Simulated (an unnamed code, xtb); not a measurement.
## Isomers of C3H5BN2O in order of energy

4 gas-phase structures of C3H5BN2O, from a drawn sample of its isomers (lower ones may exist). Each was relaxed with GFN2-xTB:

A. `Bc1[nH]ncc1O`, a singlet
B. `Bc1n[nH]cc1O`, a singlet
C. `Bc1ccnn1O`, a singlet
D. `Bn1cc(O)cn1`, a singlet

Estimate their order in r2SCAN-D4/def2-SVP//GFN2-xTB energy at these geometries, lowest first.

Calculated order at r2SCAN-D4/def2-SVP//GFN2-xTB: D (0.000), A (0.433), B (0.735), C (1.972) eV.

Energies above the lowest of each column, in eV; the last columns are at r2SCAN-D4/def2-SVP geometries and were run for some of them only (a dash: not run or not comparable):

```
structure  GFN2-xTB  HF/STO-3G  r2SCAN-D4/def2-SVP//GFN2-xTB  r2SCAN-D4/def2-SVP  CCSD(T)/def2-SVP + ΔMP2/def2-TZVPP
        D     0.000      0.000                         0.000               0.000                               0.000
        A     0.797      0.930                         0.433               0.445                               0.629
        B     1.050      1.174                         0.735               0.738                               0.871
        C     1.929      1.958                         1.972                   –                                   –
```

Every level run on D puts it lowest or level with the lowest. Flexible structures stand in one conformer each, not always the lowest. Frequencies (GFN2-xTB) were run for A, B, D alone. ΔMP2 is the change of the MP2 energy from the smaller to the larger basis.

Over these structures GFN2-xTB departs from r2SCAN-D4/def2-SVP//GFN2-xTB by 0.180 eV on average once a common shift is removed. The r2SCAN-D4/def2-SVP//GFN2-xTB energy: about 2.6 s on a shared host (unnamed code, xtb 6.7.1).

Hardware for the timed runs behind this: 2 threads of Arm Neoverse V2. The machines were shared, and the unnamed code was a development build.
